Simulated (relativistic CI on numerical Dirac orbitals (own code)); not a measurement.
Energy levels of Db24+

Method of calculation: Dirac-Coulomb-Breit CI, separate exchange-only KLI orbitals for each configuration, model QED, unscaled Slater integrals (own radial code, finite nucleus).

Configurations in the expansion (outside the closed core [Xe] 4f14): 5d¹⁰5f6s², 5d¹⁰5f²6s, 5d¹⁰5f6s6p, 5d¹⁰6s²6p, 5d¹⁰5f6s6d, 5d¹⁰6s²5g, 5d¹⁰6s6p², 5d⁹5f²6s², 5d¹⁰5f²6d, 5d¹⁰5f6s6f, 5d¹⁰5f²5g, 5d¹⁰5f³, 5d⁹5f⁴. Double excitations out of closed p, d and f shells are left out; levels of such configurations are missing from the list, as are those of other unlisted configurations, and high levels can miss mixing partners.

The lowest level is 5d¹⁰5f6s² ²F°5/2, with 99 % of that term; Hund's rules for 5d¹⁰5f6s² give ²F° with J = 5/2, in agreement.

| No. | Configuration | Term | J | E (eV) | % | Next component (%) | Landé g | jj configuration (%) |
| --- | --- | --- | --- | --- | --- | --- | --- | --- |
| 1 | 5d¹⁰5f6s² | ²F° | 5/2 | 0.0000 | 99 | 1 5d¹⁰5f³ ²F° | 0.854 | 5f5/2 (99) |
| 2 | 5d¹⁰5f²6s | ⁴H | 7/2 | 2.2607 | 86 | 13 ²G | 0.696 | 5f5/2^2 6s (98) |
| 3 | 5d¹⁰5f²6s | ⁴H | 9/2 | 3.2860 | 55 | 26 ²H | 0.984 | 5f5/2^2 6s (93) |
| 4 | 5d¹⁰5f²6s | ⁴F | 3/2 | 4.0955 | 81 | 18 ²D | 0.482 | 5f5/2^2 6s (91) |
| 5 | 5d¹⁰5f²6s | ⁴F | 5/2 | 4.9028 | 57 | 21 ²D | 1.046 | 5f5/2^2 6s (88) |
| 6 | 5d¹⁰5f6s² | ²F° | 7/2 | 5.0862 | 99 | 1 5d¹⁰5f³ ²F° | 1.141 | 5f7/2 (99) |
| 7 | 5d¹⁰5f²6s | ⁴H | 11/2 | 7.3090 | 89 | 10 ²H | 1.126 | 5f5/2 5f7/2 6s (96) |
| 8 | 5d¹⁰5f²6s | ⁴H | 9/2 | 7.7922 | 39 | 25 ²G | 1.071 | 5f5/2 5f7/2 6s (95) |
| 9 | 5d¹⁰5f²6s | ⁴F | 7/2 | 8.0184 | 85 | 11 ²G | 1.176 | 5f5/2 5f7/2 6s (99) |
| 10 | 5d¹⁰5f³ | ⁴I° | 9/2 | 8.1214 | 69 | 26 ²H° | 0.791 | 5f5/2^3 (93) |
| 11 | 5d¹⁰5f²6s | ²H | 9/2 | 8.9577 | 55 | 28 ⁴F | 1.053 | 5f5/2 5f7/2 6s (97) |
| 12 | 5d¹⁰5f²6s | ²F | 5/2 | 9.2881 | 43 | 40 ⁴F | 1.005 | 5f5/2 5f7/2 6s (89) |
| 13 | 5d¹⁰5f²6s | ⁴P | 1/2 | 9.4112 | 76 | 16 ²S | 2.398 | 5f5/2^2 6s (85) |
| 14 | 5d¹⁰5f²6s | ²G | 7/2 | 9.4790 | 49 | 35 ²F | 0.982 | 5f5/2 5f7/2 6s (94) |
| 15 | 5d¹⁰5f²6s | ⁴H | 13/2 | 10.1179 | 75 | 25 ²I | 1.191 | 5f5/2 5f7/2 6s (62) |
| 16 | 5d¹⁰5f³ | ⁴F° | 3/2 | 11.3146 | 43 | 37 ²D° | 0.747 | 5f5/2^3 (93) |
| 17 | 5d¹⁰5f²6s | ⁴P | 5/2 | 11.3867 | 49 | 32 ²F | 1.284 | 5f5/2 5f7/2 6s (99) |
| 18 | 5d¹⁰5f²6s | ⁴P | 3/2 | 11.4399 | 60 | 25 ²D | 1.349 | 5f5/2 5f7/2 6s (93) |
| 19 | 5d¹⁰5f²6s | ²I | 11/2 | 11.6530 | 53 | 44 ²H | 1.001 | 5f5/2 5f7/2 6s (89) |
| 20 | 5d¹⁰5f³ | ⁴I° | 11/2 | 12.2444 | 90 | 9 ²H° | 0.975 | 5f5/2^2 5f7/2 (97) |
| 21 | 5d¹⁰5f²6s | ⁴P | 3/2 | 12.6775 | 36 | 30 ²P | 1.265 | 5f5/2 5f7/2 6s (87) |
| 22 | 5d¹⁰5f³ | ⁴G° | 5/2 | 13.1963 | 49 | 24 ²F° | 0.782 | 5f5/2^3 (85) |
| 23 | 5d¹⁰5f²6s | ⁴F | 9/2 | 13.4923 | 48 | 47 ²G | 1.207 | 5f7/2^2 6s (98) |
| 24 | 5d¹⁰5f²6s | ²P | 1/2 | 14.0514 | 83 | 14 ⁴P | 0.988 | 5f5/2 5f7/2 6s (92) |
| 25 | 5d¹⁰5f³ | ²G° | 9/2 | 14.1265 | 35 | 23 ⁴I° | 1.005 | 5f5/2^2 5f7/2 (92) |
| 26 | 5d¹⁰5f²6s | ²I | 13/2 | 14.2120 | 75 | 25 ⁴H | 1.113 | 5f7/2^2 6s (62) |
| 27 | 5d¹⁰5f³ | ⁴I° | 13/2 | 14.7128 | 62 | 33 ²K° | 1.046 | 5f5/2^2 5f7/2 (75) |
| 28 | 5d¹⁰5f²6s | ²F | 7/2 | 14.8848 | 64 | 27 ²G | 1.073 | 5f7/2^2 6s (96) |
| 29 | 5d¹⁰5f²6s | ²I | 11/2 | 15.0891 | 47 | 46 ²H | 1.013 | 5f7/2^2 6s (85) |
| 30 | 5d¹⁰5f³ | ⁴F° | 5/2 | 15.1410 | 62 | 22 ⁴G° | 0.949 | 5f5/2^2 5f7/2 (95) |
| 31 | 5d¹⁰5f³ | ⁴S° | 3/2 | 15.2060 | 44 | 27 ²P° | 1.371 | 5f5/2^2 5f7/2 (96) |
| 32 | 5d¹⁰5f³ | ²G° | 7/2 | 15.3554 | 52 | 30 ⁴F° | 1.010 | 5f5/2^2 5f7/2 (98) |
| 33 | 5d¹⁰5f³ | ²K° | 15/2 | 16.3561 | 43 | 33 ⁴I° | 1.079 | 5f5/2^2 5f7/2 (77) |
| 34 | 5d¹⁰5f³ | ⁴G° | 7/2 | 16.5514 | 64 | 24 ⁴F° | 1.062 | 5f5/2^2 5f7/2 (91) |
| 35 | 5d¹⁰5f²6s | ²D | 5/2 | 16.5567 | 50 | 42 ⁴P | 1.343 | 5f7/2^2 6s (99) |
| 36 | 5d¹⁰5f³ | ⁴D° | 1/2 | 17.7403 | 55 | 45 ²P° | 0.293 | 5f5/2^2 5f7/2 (97) |
| 37 | 5d¹⁰5f³ | ²H° | 11/2 | 17.8082 | 42 | 33 ²I° | 1.071 | 5f5/2^2 5f7/2 (84) |
| 38 | 5d¹⁰5f³ | ⁴D° | 3/2 | 17.8190 | 43 | 32 ²D° | 1.088 | 5f5/2^2 5f7/2 (85) |
| 39 | 5d¹⁰5f²6s | ²P | 3/2 | 17.8905 | 64 | 30 ²D | 1.161 | 5f7/2^2 6s (87) |
| 40 | 5d¹⁰5f³ | ⁴D° | 5/2 | 17.9176 | 41 | 36 ²D° | 1.148 | 5f5/2^2 5f7/2 (91) |
| 41 | 5d¹⁰5f³ | ²K° | 13/2 | 18.2347 | 57 | 38 ⁴I° | 1.005 | 5f5/2 5f7/2^2 (77) |
| 42 | 5d¹⁰5f³ | ⁴F° | 9/2 | 18.2421 | 36 | 24 ²H° | 1.145 | 5f5/2^2 5f7/2 (56) |
| 43 | 5d¹⁰5f³ | ⁴G° | 9/2 | 19.6273 | 41 | 36 ²H° | 1.076 | 5f5/2 5f7/2^2 (87) |
| 44 | 5d¹⁰5f³ | ²G° | 7/2 | 19.8788 | 45 | 43 ⁴F° | 1.052 | 5f5/2 5f7/2^2 (96) |
| 45 | 5d¹⁰5f³ | ²L° | 15/2 | 19.9007 | 52 | 48 ⁴I° | 1.063 | 5f5/2 5f7/2^2 (58) |

Energies count from the lowest computed level; ° marks odd parity. Filled j subshells are mostly left out of the jj labels.

The mean weight of the leading LS term, summed over parents, in these 45 levels is 59 %, and that of the leading jj configuration (from the same eigenvectors) 89 %, so jj coupling describes them better and the LS labels are nominal.

At this charge transitions that keep the count of f electrons are usually good to a few per cent. Terms inside the open d or f shell come out 10 to 20 % too wide with unscaled integrals. Levels that differ in their count of f electrons can be misplaced by several ten thousand cm⁻¹, since the correlation energy of f electrons is missing or only estimated; rates across such gaps can be off by orders of magnitude.

LS names give the leading component of a level, which can be under half, so a name can repeat, a term be missing and a line seem to break the LS rules.

The calculation behind this took 2.9 s (wall time) on one thread of Arm Neoverse N1. The host was shared with other jobs.
